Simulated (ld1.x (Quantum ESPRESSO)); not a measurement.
Fr (Z = 87): TM pseudisation with LDA (PZ), fully relativistic reference atom.

ld1.x (Quantum ESPRESSO) 7.5 input, shortened:

```
&input
   title='Fr', zed=87., rel=2, dft='PZ', iswitch=3,
   config='[Rn] 5f-2 6d0 7s1 7p0', rel_dist='average'
 /
 &inputp
   pseudotype=2, tm=.true., lloc=2,
   nlcc=.true., new_core_ps=.true., rcore=2.25
 /
4
7S  1  0   1.00   0.00  3.70  3.70  0.0
7P  2  1   0.00   0.00  3.50  3.50  0.0
5F  4  3  -2.00   0.10  4.10  4.10  0.0
6D  3  2   0.00   0.00  4.20  4.20  0.0
 &test
   configts(1)='6d0 7s1 7p0'
 /
```

Open shells are filled in proportion to 2j + 1 (rel_dist='average').

All-electron outer shells of the reference configuration (LDA (PZ), scalar-relativistic, ld1.x):

```tsv
shell	level (eV)	outermost node (bohr)	outermost maximum (bohr)
6s	-28.70	0.88	1.58
6p	-12.34	1.01	1.93
7s	-2.34	2.12	4.52
7p	-0.65	2.80	6.83
6d	-0.31	1.29	4.36
```

(1) Estimate the cutoffs (Ry, on a coarse ladder) from which the occupation-weighted sum of valence levels, in a spherical-Bessel basis at the reference potential, stays within 10 and 1 mRy of its value at 400 Ry.

(2) Does the potential have ghost states?

## Answers

(1) 6 Ry and 6 Ry. The cutoffs count occupied waves only; the empty 7p level needs 21 Ry at the loose tolerance.

(2) Ghost states, extra bound levels that the all-electron valence spectrum of the same l lacks: p1/2 at -263.5 eV, p3/2 at -22.7 eV, s at -2.56 eV. A true bound ghost makes a file unfit for plane-wave use.

Its largest configuration-test error is -12 meV (6d0 7s0 7p1). 2 of 4 tests not solved or not reliable. Not counted: 6d0 7s0.5 7p0 (solver errors, printed error -514 meV); 6d0.5 7s0.5 7p0 (solver errors, printed error -1.8 eV).

Cost: the run behind this took 2.1 s of wall time on one thread (processor not recorded).
